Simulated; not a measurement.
Reactions of C2H6FGeN (`C=C[NH][GeH2][F]`).

Isolated molecules relaxed with PBE0-D4/def2-TZVP; ΔE leaves out vibrations. CBS: MP2 limit from def2 TZ/QZ plus the TZ coupled-cluster correction, frozen cores. This one scheme is used for every species, atoms too. Functionals use def2-TZVPP. No spin–orbit coupling; open shells (•) take unrestricted orbitals. Spin–orbit coupling would lower the free atoms: a little for C, F; clearly for Ge. Bonds to Ge are less sure, by a few kJ/mol each and by 10 to 20 or more in all where they break to atoms, as the def2 sets lack core-valence functions. Scalar relativity is left out up to krypton. Each species was taken in one conformer, which may not be the lowest.

```
                                                    reaction  CCSD(T)/CBS(def2) (kJ/mol)
            `C=C[NH][GeH2][F]` → 2 C• + F• + Ge• + 6 H• + N•                        4044
                       `C=C[NH][GeH2][F]` → `C[N](C)[Ge][F]`                           ?
`C=C[NH][GeH2][F]` + `C=CCO` → `C=CCOC=C` + `[NH2][GeH2][F]`                           4
             `C=C[NH][GeH2][F]` + H₂ → `C=C[NH][GeH3]` + H–F                          54
`C=C[NH][GeH2][F]` + `C=CCS` → `C=CCSC=C` + `[NH2][GeH2][F]`                         -19
```

(1) Fill in the missing values. (Estimate.)

Largest T1 diagnostic: 0.015, for `C[N](C)[Ge][F]`.

## Answers

(1) The program gave: `C=C[NH][GeH2][F]` → `C[N](C)[Ge][F]`: -60.7 kJ/mol.

Wall-clock times of runs on species here (2 to 14 atoms): PBE0-D4/def2-TZVPP single point (10 runs), 0.05 to 3.7 s each on 2 to 4 threads, plus one NVIDIA H100 GPU for one of the runs; PBE0-D4/def2-TZVP vibrational analysis (8 runs), 0.15 s to 2.7 min each on 2 to 4 threads. They ran on various AMD EPYC, Arm Neoverse and Intel Xeon processors (where recorded). Some hosts and some GPUs were shared, so the times are rough. The program was a development build.
